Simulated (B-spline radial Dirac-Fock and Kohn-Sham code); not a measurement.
# M5 emission of Rn²⁺

System: radon as Rn²⁺, configuration 1s2 2s2 2p6 3s2 3p6 3d10 4s2 4p6 4d10 4f14 5s2 5p6 5d10 6s2 6p4.

The computed values come from a B-spline atomic structure program: a relativistic independent-particle model: LDA orbitals of the hole state, radiative multipoles to third order, Auger rates from the Coulomb interaction with a continuum orbital, Dirac-Fock energies.

| line | multipole | energy (eV) | rate (s⁻¹) | share (%) |
| --- | --- | --- | --- | --- |
| Mζ1 (M5-N3) | E1 | 2089.2 | 4.71e+12 | 2.92 |
| Mα2 (M5-N6) | E1 | 2656.7 | 7.55e+12 | 4.69 |
| Mα1 (M5-N7) | E1 | 2663.5 | 1.48e+14 | 91.7 |
| M5-O3 | E1 | – | 9.80e+11 | 0.608 |
| M5-P3 | E1 | 2887.0 | 1.00e+11 | 0.0620 |

The listed lines hold 100.0 % of the radiative rate. A dash stands for an energy that rests on an unreliable hole state. The radiative width is 0.106 eV in the length form and 0.106 eV in the velocity form; the two differ because the transition energies are not eigenvalue differences of the potential that gave the orbitals.
